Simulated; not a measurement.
The thorium ion Th33+, 57 electrons, occupied as [Kr] 4d10 4f11.

All-electron calculation, Dirac Kohn-Sham, PBE, spin-unpolarised, spherical densities, point nucleus; open shells are shared between the two j in proportion to 2j + 1. Program: a radial shooting solver on a logarithmic mesh with Libxc functionals.

Energy parts (hartree):
total: -25993.0191
kinetic: 31616.0795
electron-nucleus: -64565.8523
Hartree: 7374.4292
exchange-correlation: -417.6755

Orbitals (lengths in bohr, moments of r in powers of bohr; <r^-3> diverges for s and p1/2; r(90%) holds 90 % of the orbital's charge):
orbital     occ.  eigenvalue (hartree)  <r^-3>  r(90%)       <r^4>
1s1/2          2             -4075.726       -  0.0260   2.194e-07
2s1/2          2             -786.9471       -  0.0922  0.00003009
2p1/2          2             -759.6623       -  0.0801  0.00001734
2p3/2          4             -633.3180   32650  0.0933  0.00003164
3s1/2          2             -225.8577       -   0.224    0.001063
3p1/2          2             -213.5343       -   0.216   0.0009054
3p3/2          4             -184.4506    8068   0.240    0.001399
3d3/2          4             -164.9170    1433   0.215   0.0008880
3d5/2          6             -158.9377    1117   0.222    0.001007
4s1/2          2             -83.63801       -   0.464     0.02020
4p1/2          2             -78.10920       -   0.467     0.02038
4p3/2          4             -70.19487    2237   0.511     0.02943
4d3/2          4             -61.38148   378.0   0.514     0.02949
4d5/2          6             -59.86400   288.7   0.527     0.03251
4f5/2    4.71429             -48.44559   73.48   0.516     0.02909
4f7/2    6.28571             -48.03011   69.26   0.521     0.03035

The highest occupied level is 4f7/2 at -1307.0 eV. For comparison, the ionisation energy in NIST's Atomic Spectra Database is 1310 eV (theoretical). In exact Kohn-Sham theory the highest level is minus the ionisation energy, but local and semilocal functionals leave it too shallow, through self-interaction and a potential that decays too fast; potentials with the right tail come closer. The density falls to 0.001 e/bohr^3 at r = 1.10 bohr. Summed over all electrons, <r^2> = 4.452 bohr^2, which gives a Langevin (diamagnetic) susceptibility term of -3.53 x 10^-6 cm^3/mol.

Beside tabulated values, note that spin-unpolarised runs miss the spin-polarisation part of the exchange energy of open shells.

Cost: the calculation behind this needed 0.12 s on one thread (processor not recorded).
